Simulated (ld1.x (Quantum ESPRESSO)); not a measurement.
# Pseudopotential generation for Bi: TM, LDA (PZ), scalar-relativistic.

bismuth (Bi), norm-conserving Troullier–Martins (Kleinman–Bylander form), made with ld1.x (Quantum ESPRESSO) 7.5 (LDA (PZ), scalar-relativistic). Core [Xe] 4f14 5d10, reference 6s1.5 6p3.5. Waves: 6s (bound): rc 1.95 bohr; 6p (bound): rc 1.10 bohr. Local part: all-electron potential smoothed inside 1.70 bohr (lloc = -2). Core correction: Bessel-smoothed model core inside 0.80 bohr.

All-electron outer shells of the reference configuration (LDA (PZ), scalar-relativistic, ld1.x):

```
shell  level (eV)  outermost node (bohr)  outermost maximum (bohr)
   5p      -96.83                   0.48                      0.86
   5d      -28.00                   0.51                      1.03
   6s      -15.29                   0.98                      1.86
   6p       -5.11                   1.14                      2.41
```

(1) Is a potential produced?

Answers

(1) No. ld1.x (Quantum ESPRESSO) 7.5 stopped with "run_pseudo: Errors in PS-KS equation": the pseudo-atom solver did not find the valence states with the expected number of nodes, which is the usual sign of a ghost state. The 6p radius of 1.10 bohr lies inside the outermost node of the all-electron wave at 1.14 bohr. Before that it printed "Warning: n=2, l=1 expected 0 nodes, found 3".

Timing: the calculation behind this lasted 0.82 s of wall time on one thread (processor not recorded).
